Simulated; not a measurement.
Input:

Input:
```yaml
crystal:
  periodic: [false, false, false]
  atoms:
    - {symbol: V, position_ang: [0.00000000, 0.00000000, 0.00000000]}
    - {symbol: F, position_ang: [0.00000000, 0.00000000, 1.77951593]}
    - {symbol: F, position_ang: [-0.00000000, -0.00000000, -1.77951593]}
basis:
  gaussian:
    orbitals: def2-TZVPD
hamiltonian:
  xc: {name: r2SCANh}
magnetization: {spin_polarized: true, initial_magnetization: 3}
output: {forces: true}
```

Question: Predict the final energy.

Answer: -1143.74433 Eh (r2SCANh/def2-TZVPD). The basis has 128 functions.

The spin state was set by rule; other spins were not relaxed.
